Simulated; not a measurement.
Two structures of CH$_{6}$ClNSi, closed shell, reached by relaxing down either side of one saddle point (PBE0-D4/def2-TZVP). Energies are electronic, without zero-point energy. Basis: def2-TZVPP and def2-QZVPP; cores frozen in the correlated methods. Extrapolation: Hartree–Fock as exp(−7.88 √X), correlation as X^−2.97. First:

```xyz
10
angstrom
Si -0.8993 -0.4644 -0.9339
Cl -0.6948 -2.5221 -0.7650
N 0.4057 0.4347 -0.3263
C 0.7284 0.5416 1.0826
H 1.1956 0.5837 -0.9349
H -2.1103 -0.1342 -0.1509
H -1.0250 -0.1738 -2.3783
H -0.1880 0.4612 1.6721
H 1.4132 -0.2411 1.4282
H 1.1744 1.5144 1.3063
```

Second:

```xyz
10
angstrom
Si -1.5507 -0.0498 -0.5249
Cl 1.7496 -1.5767 -1.7645
N -0.0185 -0.0487 -0.0790
C 0.7118 0.5496 1.0017
H 0.8685 -0.8271 -0.9435
H -2.6469 0.6562 0.1825
H -1.9181 -0.8069 -1.7310
H 0.0918 1.1392 1.6844
H 1.2165 -0.2325 1.5771
H 1.4960 1.1967 0.5970
```

Question: Which bonds change from the first to the second?

Answer: CH₆ClNSi ([CH3][NH][SiH2][Cl]) → CH₅NSi ([CH3][N][SiH2]) + HCl; bonds formed: Cl2–H5; bonds broken: Si1–Cl2, N3–H5.

Question: Give the saddle point's structure and its height above each. (Judge from chemistry; the value comes from the calculation.)

Answer: By the calculation: 291.0 kJ/mol above the first and -0.1 kJ/mol above the second (CCSD(T) at an estimated basis limit (MP2 extrapolated from triple and quadruple zeta, plus CCSD(T) − MP2 in triple zeta)).
```json
{"atom": "Si1", "x (Å)": "-1.3850", "y (Å)": "-0.1424", "z (Å)": "-0.6151"}
{"atom": "Cl2", "x (Å)": "1.1922", "y (Å)": "-1.6597", "z (Å)": "-2.0894"}
{"atom": "N3", "x (Å)": "0.1204", "y (Å)": "-0.0594", "z (Å)": "-0.0380"}
{"atom": "C4", "x (Å)": "0.7320", "y (Å)": "0.5978", "z (Å)": "1.0869"}
{"atom": "H5", "x (Å)": "0.7636", "y (Å)": "-0.6866", "z (Å)": "-0.7621"}
{"atom": "H6", "x (Å)": "-2.4671", "y (Å)": "0.5826", "z (Å)": "0.0857"}
{"atom": "H7", "x (Å)": "-1.6855", "y (Å)": "-0.9301", "z (Å)": "-1.8123"}
{"atom": "H8", "x (Å)": "0.0095", "y (Å)": "1.1594", "z (Å)": "1.6829"}
{"atom": "H9", "x (Å)": "1.2140", "y (Å)": "-0.1453", "z (Å)": "1.7274"}
{"atom": "H10", "x (Å)": "1.5061", "y (Å)": "1.2837", "z (Å)": "0.7340"}
```

The T1 diagnostic stays at or below 0.017.

Labels in which every atom is bracketed show which atoms are joined, not bond orders.

For scale, one of the runs: CCSD(T)/def2-TZVPP, 230 basis functions, launched by `dft run in.yaml --threads 4 --pin off --events-out ev --progress --plain --max-ram 9574MiB`. Time: 2.5 min of wall clock on 4 CPU threads of an AMD EPYC; the host was shared. Peak host memory: 3.8 GiB.
